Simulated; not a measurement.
Correlation energies from several functionals, in hartree. Species: Mc [Rn] 5f14 6d10 7s2 7p3; N3+ [He] 2s2; Sr+ [Kr] 5s1; Cd47+ 1s1; Am+ [Rn] 5f7 7s1. Method: non-relativistic Kohn-Sham, PBE, spin-polarised, spherical densities, point nucleus; computed with a radial shooting solver on a logarithmic mesh with Libxc functionals. Every spin shell is full or empty, so the densities are truly spherical. Functionals are evaluated on that one density, not self-consistently.

| functional | Mc | N3+ | Sr+ | Cd47+ | Am+ |
|---|---|---|---|---|---|
| PW92 | -12.518 | -0.29214 | -3.4029 | -0.072510 | -9.9795 |
| PZ | -12.535 | -0.29173 | -3.4008 | -0.073446 | -9.9830 |
| Wigner | -6.1785 | -0.20357 | -1.9392 | 0 | -4.9848 |
| Chachiyo | -12.395 | -0.28622 | -3.3552 | -0.072324 | -9.8689 |
| LYP | -6.3906 | -0.11995 | -1.8086 | 0 | -5.1313 |
| PW91 | -8.1368 | -0.11329 | -1.9817 | -0.011771 | -6.3732 |
| OP (B88) | -6.3060 | -0.12857 | -1.7459 | 0 | -5.0441 |
| SCAN | -7.6690 | -0.099984 | -1.8265 | 0 | -6.0129 |
| r2SCAN | -7.6711 | -0.10031 | -1.8421 | 0 | -6.0244 |
| B95 | -9.5406 | -0.12505 | -2.2082 | 0 | -7.4330 |

Time and hardware: 5 timed runs behind this needed 0.05 to 0.35 s of wall time each (median 0.19 s), on one thread of Arm Neoverse V2. The hosts were shared, so the times are rough.
